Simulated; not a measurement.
A structure relaxed at r2SCAN-D4/def2-SVP, charge -2, singlet:

| atom | x (Å) | y (Å) | z (Å) |
| --- | --- | --- | --- |
| B1 | 0.7602 | -2.3579 | 0.3237 |
| B2 | 0.9999 | -1.4820 | -1.2077 |
| B3 | 1.9019 | -0.9948 | 0.2304 |
| B4 | -0.7466 | -1.7351 | 1.0567 |
| B5 | 1.1540 | 0.2514 | -0.8074 |
| B6 | 0.8228 | -1.1509 | 1.6314 |
| B7 | -1.4228 | -0.4745 | -0.0360 |
| B8 | -0.5157 | 0.0133 | 1.4114 |
| B9 | -0.6374 | -1.9408 | -0.6980 |
| C10 | 1.0568 | 0.3478 | 0.8562 |
| C11 | -0.3042 | -0.3898 | -1.3140 |
| C12 | -0.8084 | 3.1902 | 1.1070 |
| C13 | -2.2860 | 2.4285 | -0.9666 |
| C14 | 0.2643 | 3.1478 | -1.3445 |
| Mo15 | -0.6101 | 1.8273 | -0.2365 |
| O16 | -0.9153 | 4.0130 | 1.9532 |
| O17 | -3.3242 | 2.7733 | -1.4216 |
| O18 | 0.8230 | 3.9303 | -2.0368 |
| H19 | 1.7060 | 1.0286 | 1.4133 |
| H20 | -0.6464 | -0.2459 | -2.3423 |
| H21 | 1.1480 | -3.4989 | 0.4673 |
| H22 | 1.5029 | -1.9384 | -2.2105 |
| H23 | 3.1050 | -1.0741 | 0.3450 |
| H24 | -1.4559 | -2.4438 | 1.7413 |
| H25 | 1.9184 | 0.8787 | -1.4993 |
| H26 | 1.2982 | -1.3483 | 2.7291 |
| H27 | -2.6149 | -0.4719 | -0.2528 |
| H28 | -0.9070 | 0.4526 | 2.4706 |
| H29 | -1.2664 | -2.7360 | -1.3628 |

(1) Give its formula, name or SMILES.

(2) Summarise the bond lengths by kind (pairs closer than 1.2 times the sum of covalent radii, bridged metal pairs left out).

## Answers

(1) [Mo(1,7-C2B9H11)(CO)3]2- (C5H11B9MoO3²⁻).

(2) 17 × B–B 1.77 to 1.80 Å; 8 × B–C 1.67 to 1.71 Å; 5 × C–Mo 1.92 to 2.48 Å; 3 × C–O 1.18 to 1.19 Å; 3 × B–Mo 2.43 to 2.45 Å; 9 × B–H 1.21 Å; 2 × C–H 1.09 Å. The metal has 8 neighbours: B 2.43 Å, B 2.45 Å, B 2.45 Å, C 2.48 Å, C 2.48 Å, C 1.92 Å, C 1.92 Å, C 1.93 Å.

In the def2 sets Mo takes a core potential; there is no spin–orbit coupling. A multiply charged anion in the gas phase is held together partly by the finite basis. The highest occupied level of the charge -2 singlet lies above zero (up to 2.47 eV). The electron is either unbound and held by the finite basis, or the level is raised by self-interaction error.

Run time: the r2SCAN-D4/def2-SVP relaxation behind this (29 atoms in its input) took 22 s (wall time) on one NVIDIA H100 GPU, with 2 threads of AMD EPYC 7R13. The command was `dft run in.yaml --threads 2 --pin off --events-out ev --progress --plain --max-ram 22528MiB --backend cuda --devices 0, --max-vram 18GiB`. The host and GPU were shared, and the program was a development build.
